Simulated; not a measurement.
Species: SeF$_{2}$, charge -1, multiplicity 2. 
Structure (B3LYP-D3(BJ)/def2-TZVP minimum search):
```
Se
F 1 1.8566
F 1 2.0527 2 79.71
```
Charge -1, spin multiplicity 2.

Basis-set convergence of Hartree-Fock and MP2 correlation energies (hartree) with the program. Correlated levels leave the core frozen unless marked. Open shells are spin-unrestricted. No spin-orbit coupling. The frozen core is the preceding noble-gas configuration, with the filled d and f shells of earlier blocks. Non-relativistic. This anion needs diffuse functions, which these sets lack.

| basis | functions | E(HF) | E(corr, MP2) |
|---|---|---|---|
| cc-pVDZ | 55 | -2598.63959 | -0.48672 |
| cc-pVTZ | 103 | -2598.79916 | -0.66917 |
| cc-pVQZ | 178 | (withheld) | (withheld) |

Task: Complete the blanks.

Result: 
- cc-pVQZ, E(HF): -2598.82794
- cc-pVQZ, E(corr, MP2): -0.73860
